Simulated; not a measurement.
**Nudged elastic band run: BrF3Ge2H4**

Input file:

```yaml
crystal:
  periodic: [false, false, false]
  atoms:
    - { symbol: Ge, position_ang: [0.437417, -0.191242, 0.150863] }
    - { symbol: Ge, position_ang: [0.360878, -0.220335, 2.585499] }
    - { symbol: H, position_ang: [-0.720312, -1.235649, 3.007085] }
    - { symbol: H, position_ang: [1.768765, -0.667663, 3.043616] }
    - { symbol: H, position_ang: [0.042044, 1.211692, 3.061289] }
    - { symbol: F, position_ang: [1.749474, 0.778459, -0.475004] }
    - { symbol: F, position_ang: [-0.988785, 0.443182, -0.646576] }
    - { symbol: F, position_ang: [0.664083, -1.774134, -0.553568] }
    - { symbol: Br, position_ang: [-3.259915, 0.797757, 1.298011] }
    - { symbol: H, position_ang: [-4.156249, 0.857933, 2.421587] }
basis:
  gaussian: { orbitals: def2-SVP }
hamiltonian:
  xc: pbe
neb:
  order_check: false
  images: 5
  f_tol: 0.05
  max_iterations: 60
  final_atoms:
    - { symbol: Ge, position_ang: [-0.72908227, 0.35762382, -0.69743292] }
    - { symbol: Ge, position_ang: [-0.03770593, -0.39819314, 3.46190878] }
    - { symbol: H, position_ang: [-0.48306736, -0.96238947, 4.83447541] }
    - { symbol: H, position_ang: [1.49625853, -0.52877202, 3.31796966] }
    - { symbol: H, position_ang: [-0.44641388, 1.09187739, 3.36003049] }
    - { symbol: F, position_ang: [0.63326979, 0.68455401, 0.32289295] }
    - { symbol: F, position_ang: [-0.18848327, 0.56345065, -2.32694898] }
    - { symbol: F, position_ang: [-1.13036455, -1.31436726, -0.5076047] }
    - { symbol: Br, position_ang: [-2.48260987, 1.70555542, -0.20621365] }
    - { symbol: H, position_ang: [-0.7344012, -1.1993394, 2.33372497] }
  initial_path:
    images:
      - { positions_ang: [[0.437417, -0.191242, 0.150863], [0.360878, -0.220335, 2.585499], [-0.720312, -1.235649, 3.007085], [1.768765, -0.667663, 3.043616], [0.042044, 1.211692, 3.061289], [1.749474, 0.778459, -0.475004], [-0.988785, 0.443182, -0.646576], [0.664083, -1.774134, -0.553568], [-3.259915, 0.797757, 1.298011], [-4.156249, 0.857933, 2.421587]] }
      - { positions_ang: [[0.30285286, -0.10929648, 0.10440491], [0.22608879, -0.12201236, 2.64377649], [-0.93615404, -1.01315397, 3.08653485], [1.56465951, -0.68942474, 3.13492476], [0.04050829, 1.31990701, 3.13071502], [1.70405915, 0.6191137, -0.48519298], [-0.97504951, 0.72191827, -0.62593058], [0.27079618, -1.65875813, -0.55330345], [-3.01310423, 0.41737139, 1.13015053], [-3.287257, 0.51433531, 2.32672245]] }
      - { positions_ang: [[0.16828872, -0.02735097, 0.05794683], [0.09129957, -0.02368972, 2.70205399], [-1.15199608, -0.79065894, 3.1659847], [1.36055402, -0.71118647, 3.22623353], [0.03897258, 1.42812201, 3.20014104], [1.65864429, 0.4597684, -0.49538197], [-0.96131401, 1.00065455, -0.60528517], [-0.12249064, -1.54338226, -0.55303889], [-2.76629346, 0.03698578, 0.96229005], [-2.418265, 0.17073763, 2.23185789]] }
      - { positions_ang: [[0.03372458, 0.05459455, 0.01148874], [-0.04348964, 0.07463291, 2.76033148], [-1.36783812, -0.5681639, 3.24543456], [1.15644853, -0.73294821, 3.31754229], [0.03743687, 1.53633702, 3.26956705], [1.61322944, 0.30042311, -0.50557095], [-0.94757852, 1.27939082, -0.58463975], [-0.51577746, -1.4280064, -0.55277434], [-2.51948269, -0.34339984, 0.79442958], [-1.549273, -0.17286006, 2.13699334]] }
      - { positions_ang: [[-0.22054437, 0.15560431, -0.22481848], [-0.04156174, -0.08297577, 2.99419058], [-1.07291453, -0.69957243, 3.77511484], [1.26971853, -0.66488948, 3.31768475], [-0.12384671, 1.38818381, 3.29972153], [1.28657622, 0.42846674, -0.22941632], [-0.69454677, 1.0407441, -1.16540949], [-0.72063982, -1.39012668, -0.53771779], [-2.50719175, 0.33958525, 0.46088184], [-1.27764907, -0.51501984, 2.20257055]] }
      - { positions_ang: [[-0.47481332, 0.25661406, -0.4611257], [-0.03963384, -0.24058446, 3.22804968], [-0.77799095, -0.83098095, 4.30479512], [1.38298853, -0.59683075, 3.3178272], [-0.2851303, 1.2400306, 3.32987601], [0.95992301, 0.55651037, 0.04673832], [-0.44151502, 0.80209738, -1.74617924], [-0.92550218, -1.35224697, -0.52266125], [-2.49490081, 1.02257034, 0.12733409], [-1.00602513, -0.85717962, 2.26814776]] }
      - { positions_ang: [[-0.72908227, 0.35762382, -0.69743292], [-0.03770593, -0.39819314, 3.46190878], [-0.48306736, -0.96238947, 4.83447541], [1.49625853, -0.52877202, 3.31796966], [-0.44641388, 1.09187739, 3.36003049], [0.63326979, 0.68455401, 0.32289295], [-0.18848327, 0.56345065, -2.32694898], [-1.13036455, -1.31436726, -0.5076047], [-2.48260987, 1.70555542, -0.20621365], [-0.7344012, -1.1993394, 2.33372497]] }
```

Run as:

```bash
$ dft run input.yaml --threads 4 --pin off --max-ram 5120MiB --backend cpu --events-out ev --progress --plain --runs-dir out
```

Output, in part (warnings, iteration lines, the closing report on the highest movable image, with atoms numbered from 0):

```
NEB end point (image 0): max|allowed force component| = 2.875e-2 eV/Å (the criterion of neb.relax_end_points is 1.000e-2)
NEB end point (image 6): max|allowed force component| = 1.544e-2 eV/Å (the criterion of neb.relax_end_points is 1.000e-2)
NEB iter   1: max|band force component| = 2.334e1 eV/Å  barrier→ = 8.5115 eV  barrier← = 8.6754 eV  Δτ_max = 0.1995 Å  (198 SCF iters)
NEB iter   2: max|band force component| = 6.642e0 eV/Å  barrier→ = 3.1765 eV  barrier← = 3.3405 eV  Δτ_max = 0.2000 Å  (163 SCF iters)
NEB iter   3: max|band force component| = 3.212e0 eV/Å  barrier→ = 1.5552 eV  barrier← = 1.7191 eV  Δτ_max = 0.1991 Å  (158 SCF iters)
NEB iter   4: max|band force component| = 1.577e0 eV/Å  barrier→ = 1.3583 eV  barrier← = 1.5223 eV  Δτ_max = 0.2000 Å  (148 SCF iters)
NEB iter   5: max|band force component| = 5.593e-1 eV/Å  barrier→ = 1.3504 eV  barrier← = 1.5143 eV  Δτ_max = 0.2000 Å  (147 SCF iters)
NEB iter   6: max|band force component| = 9.631e-1 eV/Å  barrier→ = 1.1396 eV  barrier← = 1.3035 eV  CI = image 3  Δτ_max = 0.2000 Å  (139 SCF iters)
NEB iter   7: max|band force component| = 9.968e-1 eV/Å  barrier→ = 1.4347 eV  barrier← = 1.5986 eV  CI = image 3  Δτ_max = 0.1011 Å  (149 SCF iters)
NEB iter   8: max|band force component| = 8.489e-1 eV/Å  barrier→ = 1.5447 eV  barrier← = 1.7086 eV  CI = image 3  Δτ_max = 0.2000 Å  (138 SCF iters)
NEB iter   9: max|band force component| = 9.303e-1 eV/Å  barrier→ = 1.7484 eV  barrier← = 1.9123 eV  CI = image 3  Δτ_max = 0.1982 Å  (148 SCF iters)
NEB iter  10: max|band force component| = 3.048e-1 eV/Å  barrier→ = 1.7238 eV  barrier← = 1.8877 eV  CI = image 3  Δτ_max = 0.0825 Å  (144 SCF iters)
NEB iter  11: max|band force component| = 1.958e-1 eV/Å  barrier→ = 1.6942 eV  barrier← = 1.8582 eV  CI = image 3  Δτ_max = 0.0693 Å  (140 SCF iters)
NEB iter  12: max|band force component| = 1.582e-1 eV/Å  barrier→ = 1.6898 eV  barrier← = 1.8537 eV  CI = image 3  Δτ_max = 0.0904 Å  (138 SCF iters)
NEB iter  13: max|band force component| = 1.045e-1 eV/Å  barrier→ = 1.6850 eV  barrier← = 1.8489 eV  CI = image 3  Δτ_max = 0.0951 Å  (136 SCF iters)
NEB iter  14: max|band force component| = 1.355e-1 eV/Å  barrier→ = 1.6790 eV  barrier← = 1.8430 eV  CI = image 3  Δτ_max = 0.0492 Å  (138 SCF iters)
NEB iter  15: max|band force component| = 1.561e-1 eV/Å  barrier→ = 1.6755 eV  barrier← = 1.8394 eV  CI = image 3  Δτ_max = 0.0244 Å  (136 SCF iters)
NEB iter  16: max|band force component| = 1.160e-1 eV/Å  barrier→ = 1.6740 eV  barrier← = 1.8379 eV  CI = image 3  Δτ_max = 0.0244 Å  (137 SCF iters)
NEB iter  17: max|band force component| = 6.080e-2 eV/Å  barrier→ = 1.6727 eV  barrier← = 1.8367 eV  CI = image 3  Δτ_max = 0.0488 Å  (137 SCF iters)
NEB iter  18: max|band force component| = 5.438e-2 eV/Å  barrier→ = 1.6707 eV  barrier← = 1.8347 eV  CI = image 3  Δτ_max = 0.0488 Å  (134 SCF iters)
NEB iter  19: max|band force component| = 6.600e-2 eV/Å  barrier→ = 1.6693 eV  barrier← = 1.8332 eV  CI = image 3  Δτ_max = 0.0244 Å  (134 SCF iters)
NEB iter  20: max|band force component| = 7.750e-2 eV/Å  barrier→ = 1.6688 eV  barrier← = 1.8327 eV  CI = image 3  Δτ_max = 0.0244 Å  (138 SCF iters)
NEB iter  21: max|band force component| = 7.923e-2 eV/Å  barrier→ = 1.6683 eV  barrier← = 1.8323 eV  CI = image 3  Δτ_max = 0.0488 Å  (138 SCF iters)
NEB iter  22: max|band force component| = 9.368e-2 eV/Å  barrier→ = 1.6683 eV  barrier← = 1.8323 eV  CI = image 3  Δτ_max = 0.0969 Å  (132 SCF iters)
NEB iter  23: max|band force component| = 9.010e-2 eV/Å  barrier→ = 1.6686 eV  barrier← = 1.8326 eV  CI = image 3  Δτ_max = 0.0967 Å  (137 SCF iters)
NEB iter  24: max|band force component| = 9.798e-2 eV/Å  barrier→ = 1.6679 eV  barrier← = 1.8319 eV  CI = image 3  Δτ_max = 0.0485 Å  (128 SCF iters)
NEB iter  25: max|band force component| = 8.634e-2 eV/Å  barrier→ = 1.6679 eV  barrier← = 1.8319 eV  CI = image 3  Δτ_max = 0.0485 Å  (125 SCF iters)
NEB iter  26: max|band force component| = 7.003e-2 eV/Å  barrier→ = 1.6679 eV  barrier← = 1.8319 eV  CI = image 3  Δτ_max = 0.0485 Å  (123 SCF iters)
NEB iter  27: max|band force component| = 7.418e-2 eV/Å  barrier→ = 1.6679 eV  barrier← = 1.8319 eV  CI = image 3  Δτ_max = 0.0244 Å  (121 SCF iters)
NEB iter  28: max|band force component| = 5.671e-2 eV/Å  barrier→ = 1.6679 eV  barrier← = 1.8319 eV  CI = image 3  Δτ_max = 0.0244 Å  (123 SCF iters)
NEB iter  29: max|band force component| = 2.870e-2 eV/Å  barrier→ = 1.6679 eV  barrier← = 1.8318 eV  CI = image 3  Δτ_max = 0.0000 Å  (269 SCF iters)
Total energy: -191235.55006511 eV, -7027.7768407812 hartree
Atom 0 at    -0.400632     0.011780     0.151976 Å, force     0.001175     0.000523     0.001360 eV/Å
Atom 1 at    -0.017179     0.078045     2.858423 Å, force     0.000113    -0.000099     0.000034 eV/Å
Atom 2 at    -1.147446    -0.187330     3.890023 Å, force    -0.000049    -0.000021     0.000066 eV/Å
Atom 3 at     1.072833    -1.008111     2.921659 Å, force     0.000020     0.000161     0.000091 eV/Å
Atom 4 at     0.498025     1.526865     2.943643 Å, force    -0.000097     0.000095    -0.000033 eV/Å
Atom 5 at     1.314720     0.401751     0.393287 Å, force    -0.000249    -0.000571     0.000331 eV/Å
Atom 6 at    -0.861260     1.427920    -0.743250 Å, force    -0.000401    -0.000807    -0.000920 eV/Å
Atom 7 at    -0.205087    -1.454822    -0.758996 Å, force    -0.000401     0.000739    -0.001115 eV/Å
Atom 8 at    -2.932208    -0.565752     0.605534 Å, force    -0.000097     0.000016     0.000095 eV/Å
Atom 9 at    -1.424366    -0.230347     1.630503 Å, force    -0.000012    -0.000035     0.000091 eV/Å
Dipole moment:     0.089094     0.014330     0.818411 e Å
```

It converged. Neighbouring images differ by up to 1.6 eV, so the band resolves the path poorly. A vibrational analysis at the climbing image gives one clearly imaginary mode, 814i cm⁻¹: a first-order saddle point. The orbitals stay closed-shell, which can raise the energy where a bond breaks towards radicals; this wasn't checked here.

Final band (atoms are numbered from 1 in the order of the input):

```csv
image,path coordinate (Å),energy (kJ/mol),Ge1–Ge2 (Å),Br9–H10 (Å),Ge1–Br9 (Å)
0,0.00,0.0,2.44,1.44,4.00
1,1.93,2.2,2.44,1.44,3.77
2,3.86,15.7,2.44,1.44,3.73
3,5.79,160.9,2.73,1.85,2.64
4,7.71,9.6,3.89,2.63,2.28
5,9.63,-14.7,4.48,3.57,2.27
6,11.56,-15.8,4.28,4.24,2.27
```

The run took 5.2 min on 4 threads of Arm Neoverse V1, on a shared host, peak memory 0.27 GiB.
